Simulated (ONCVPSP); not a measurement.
## What the settings do to the ONCV potential of polonium

Base potential:

| Property | Result |
| --- | --- |
| Element | polonium |
| Generator | ONCVPSP 4.0.1 |
| Type | optimised norm-conserving Vanderbilt (ONCV) |
| Functional | PBE |
| Relativity | fully relativistic |
| Frozen core | [Kr] 4d10 4f14 |
| Valence charge | 24 |
| Reference configuration | 5s2 5p6 5d10 6s1.75 6p4.25 |
| Partial waves | 5s+6s: rc 1.40 bohr, ncon 4, nbas 8, qcut 9.2 1/bohr, 2 projectors; 5p+6p: rc 1.55 bohr, ncon 4, nbas 7, qcut 8.3 1/bohr, 3 projectors, debl 3.2 Ha; 5d: rc 1.20 bohr, ncon 5, nbas 9, qcut 9 1/bohr, 2 projectors, debl 4 Ha |
| Local potential | polynomial inside 1.10 bohr (lpopt 5, dvloc0 2 Ha) |
| Core correction | Teter function, fcfact 4.75, rcfact 1.6 |

Open shells are filled in proportion to 2j + 1.

All-electron outer shells of the reference configuration (PBE, scalar-relativistic, ld1.x):

```json
{"shell": "4d", "level (eV)": "-459.37", "outermost node (bohr)": "0.18", "outermost maximum (bohr)": "0.38"}
{"shell": "4f", "level (eV)": "-173.57", "outermost node (bohr)": "–", "outermost maximum (bohr)": "0.34"}
{"shell": "5s", "level (eV)": "-172.34", "outermost node (bohr)": "0.43", "outermost maximum (bohr)": "0.76"}
{"shell": "5p", "level (eV)": "-106.62", "outermost node (bohr)": "0.47", "outermost maximum (bohr)": "0.83"}
{"shell": "5d", "level (eV)": "-33.63", "outermost node (bohr)": "0.50", "outermost maximum (bohr)": "0.99"}
{"shell": "6s", "level (eV)": "-17.16", "outermost node (bohr)": "0.96", "outermost maximum (bohr)": "1.79"}
{"shell": "6p", "level (eV)": "-5.79", "outermost node (bohr)": "1.11", "outermost maximum (bohr)": "2.30"}
```

Cutoffs, loose and tight: the cutoffs (Ha) at which the residual kinetic energy of the hardest occupied pseudo-wave falls to 1 and 0.1 mHa per electron. They do not see the model core or the augmentation charge, which bear on the density cutoff. Test errors are all-electron minus pseudo excitation energies from the reference, over the configurations 5s2 5p6 5d10 6s2 6p4; 5s2 5p6 5d10 6s2 6p3; 5s2 5p6 5d10 6s2 6p2; 5s2 5p6 5d10 6s2 6p0. A dash means not determined; rows that change the core or the reference have their own tests.

```tsv
change	outcome	cutoff, loose	cutoff, tight	bound ghosts	GHOST(+) flags above zero	largest test error (meV)
base	generated	32 Ha	146 Ha	none	s	-8.4
core correction Teter function, fcfact 2.75, rcfact 1.3	generated	32 Ha	146 Ha	none	s	-3.9
d: qcut 11.9	generated	49 Ha	61 Ha	none	s	-8.8
```

Problem. What comes out with this change to the base: core correction Teter function, fcfact 4.75, rcfact 2.06?

Solution. outcome: generated; cutoff, loose: 32 Ha; cutoff, tight: 146 Ha; bound ghosts: none; GHOST(+) flags above zero: s; largest test error (meV): -119.

Problem. What comes out with this change to the base: s: qcut 11.1?

Solution. outcome: generated; cutoff, loose: 39 Ha; cutoff, tight: 146 Ha; bound ghosts: none; GHOST(+) flags above zero: s; largest test error (meV): -10.

Time and hardware: 5 timed runs behind this took 7.6 to 8.2 s of wall time each (median 8.2 s), on one thread (processor not recorded).
